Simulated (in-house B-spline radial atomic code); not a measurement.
## Ionising the californium ion Cf⁵⁺ with different functionals

Computed with an all-electron radial atomic-structure program (B-spline basis): scalar-relativistic (spin-free X2C) Hamiltonian, Fermi nucleus of rms radius 5.84348 fm, spin-polarised at highest spin, spherical fractional occupations for the functionals, and exact exchange of hybrids averaged over the configuration. The ionisation energy is the difference of two self-consistent energies, [Rn] 5f7 → [Rn] 5f6, without Breit or QED terms; ε is the level of the shell that loses the electron (its least bound occupied spin orbital). There is no spin-orbit coupling in this Hamiltonian.

```json
{"method": "PBE0", "rung": "global hybrid", "ΔSCF (eV)": "77.00", "-ε(5f) (eV)": "70.76"}
{"method": "B3LYP", "rung": "global hybrid", "ΔSCF (eV)": "76.86", "-ε(5f) (eV)": "70.04"}
{"method": "TPSSh", "rung": "global hybrid", "ΔSCF (eV)": "77.03", "-ε(5f) (eV)": "69.09"}
{"method": "M06-2X", "rung": "global hybrid", "ΔSCF (eV)": "76.29", "-ε(5f) (eV)": "73.29"}
{"method": "BHandHLYP", "rung": "global hybrid", "ΔSCF (eV)": "76.60", "-ε(5f) (eV)": "73.21"}
{"method": "r2SCAN0", "rung": "global hybrid", "ΔSCF (eV)": "77.43", "-ε(5f) (eV)": "71.21"}
{"method": "B97-1", "rung": "global hybrid", "ΔSCF (eV)": "76.89", "-ε(5f) (eV)": "70.18"}
{"method": "HSE06", "rung": "range-separated hybrid", "ΔSCF (eV)": "76.98", "-ε(5f) (eV)": "70.32"}
{"method": "wB97X", "rung": "range-separated hybrid", "ΔSCF (eV)": "76.76", "-ε(5f) (eV)": "73.07"}
{"method": "CAM-B3LYP", "rung": "range-separated hybrid", "ΔSCF (eV)": "76.75", "-ε(5f) (eV)": "71.96"}
{"method": "LC-wPBE", "rung": "range-separated hybrid", "ΔSCF (eV)": "76.86", "-ε(5f) (eV)": "73.20"}
```

Among the functionals, which spreads more, the ΔSCF values or the orbital energies?

The orbital energies: ΔSCF values span about 1.14 eV and the orbital energies 4.21 eV.

How do they compare with the NIST value?

NIST lists 75 eV ± 2 (tabulated theory, ground level to ground level). Errors run from +1.29 to +2.43 eV; all lie within about twice that uncertainty, so the table can't rank the methods.

Cost: 11 timed runs behind this needed 0.66 to 7.4 s of wall time each (median 0.92 s), on one thread (processor not recorded).
